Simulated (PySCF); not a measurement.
MoO₄, charge -2, singlet, at a GFN2-xTB geometry (such geometries of metal compounds can be far from the true shape) (core potentials on Mo) (in this run its highest filled SCF level lies above zero, so its values depend strongly on the basis, on diffuse functions most of all). Base run: R2SCAN/def2-SV(P) (PySCF).

The PySCF input:
```python
from pyscf import gto, scf, dft

mol = gto.Mole()
mol.atom = '''
    Mo    0.00000000   -0.00000000    0.00000000
    O     1.39196717   -0.30250817   -0.96057373
    O     0.47788879    0.29669542    1.62338530
    O    -0.83104508    1.37333660   -0.61245111
    O    -1.03881088   -1.36752385   -0.05036046
'''
mol.basis = 'def2-sv(p)'
mol.ecp = {'Mo': 'def2-sv(p)'}
mol.charge = -2
mol.verbose = 4
mol.build()

mf = dft.RKS(mol)
mf.xc = 'r2scan'
mf.kernel()
mf.analyze()
```

Each row names what was changed in the base input (with any setting that the change needs).

| change | ΔE vs base (eV) | <S^2> | SCF cycles | outcome |
|---|---|---|---|---|
| base | 0.00 | 0.000 | 12 | converged |
| charge = -3; multiplicity = 2; reference = restricted open-shell | 10.48 | 0.750 | 13 | converged |
| charge = -1; multiplicity = 4 | 3.41 | 3.776 | 25 | converged |
| charge = -2; multiplicity = 3 | - | - | 45 | not converged |
| charge = -2; multiplicity = 5 | 9.46 | 6.024 | 28 | converged |
| charge = -2; multiplicity = 3; reference = restricted open-shell | - | - | 50 | not converged |
| charge = 0; multiplicity = 1 | - | - | 50 | not converged |
| charge = -1; multiplicity = 2 | … | … | 33 | converged |
| reference = unrestricted | 0.00 | 0.000 | 13 | converged |
| charge = -2; multiplicity = 5; reference = restricted open-shell | - | - | 50 | not converged |
| charge = -3; multiplicity = 2 | 10.48 | 0.753 | 13 | converged |

Q: Some entries are withheld; supply them.

A: 
- charge = -1; multiplicity = 2, ΔE vs base (eV): -1.60
- charge = -1; multiplicity = 2, <S^2>: 0.766

Open shells are given as the SCF converged; they aren't shown to be the lowest states, and a large step between rows can be another state.

All states are at the same geometry, so the differences are vertical. Another spin state of an ion may lie lower. Anions depend strongly on diffuse functions, and one that lies above the neutral species isn't bound at this level. A row whose <S^2> is well above S(S+1) is a mixture of spin states.
